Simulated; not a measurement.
Values are calculated unless marked as measured or tabulated.
All-electron atom: Ra II in [Rn] 7s1 (the NIST ground configuration). Level of theory: Dirac Kohn-Sham, PBEsol, spin-unpolarised, spherical densities, point nucleus (a radial shooting solver on a logarithmic mesh with Libxc functionals).

Normalised radial functions P(r) = r R(r) (large component), r in bohr:

```
   r/bohr * 5p3/2, o 5d3/2, + 6p3/2 (the largest magnitude, 1.3, reaches the edge; | marks zero, & curves that meet)
0.0005686                             &
0.0006673                             &
0.0007831                             &
 0.000919                             &
 0.001078                             &
 0.001266                             &
 0.001485                             &
 0.001743                             &
 0.002045                             &
   0.0024                             &
 0.002816                             &
 0.003305                             &
 0.003879                             &*
 0.004552                             &*
 0.005341                             &*
 0.006268                             &*
 0.007356                             o+*
 0.008632                             o+*
  0.01013                             o+ *
  0.01189                             o+ *
  0.01395                             o + *
  0.01637                             |o+  *
  0.01921                             |o+   *
  0.02254                             |o+    *
  0.02646                             | o+   *
  0.03105                             |  &    *
  0.03643                             |  +o   *
  0.04275                             | +  o *
  0.05017                             | +  *o
  0.05888                             |+*    o
   0.0691                            *+       o
  0.08108                        *  + |        o
  0.09515                     *    +  |        o
   0.1117                   *     +   |       o
    0.131                   *     +   |    o
   0.1538                      *   +  | o
   0.1805                          o* +
   0.2118                     o       | +   *
   0.2485                 o           |    +      *
   0.2916                o            |     +        *
   0.3422                  o          |    +        *
   0.4016                       o     | +    *
   0.4713                         * + | o
   0.5531              *        +     |          o
    0.649      *              +       |                 o
   0.7616  *                  +       |                      o
   0.8938   *                     +   |                       o
    1.049        *                    | +                   o
    1.231               *             |       +         o
    1.444                     *       |            &
    1.695                         *   |       o       +
    1.989                           * |   o            +
    2.334                            *| o            +
    2.739                             *o          +
    3.215                             &       +
    3.772                             &    +
    4.427                             &  +
    5.195                             &+
    6.097                             &
    7.154                             &
    8.396                             &
    9.853                             &
    11.56                             &
    13.57                             &
```

5p3/2: eigenvalue -154.68 eV, 3 radial nodes at r = 0.0660, 0.187, 0.447 bohr, <r> = 0.850 bohr, 90 % of the charge inside 1.21 bohr. 5d3/2: eigenvalue -77.793 eV, 2 radial nodes at r = 0.163, 0.454 bohr, <r> = 0.979 bohr, 90 % of the charge inside 1.44 bohr. 6p3/2: eigenvalue -20.715 eV, 4 radial nodes at r = 0.0658, 0.186, 0.431, 1.01 bohr, <r> = 2.16 bohr, 90 % of the charge inside 3.13 bohr.

The run behind this took 0.27 s of wall time on one thread (processor not recorded).
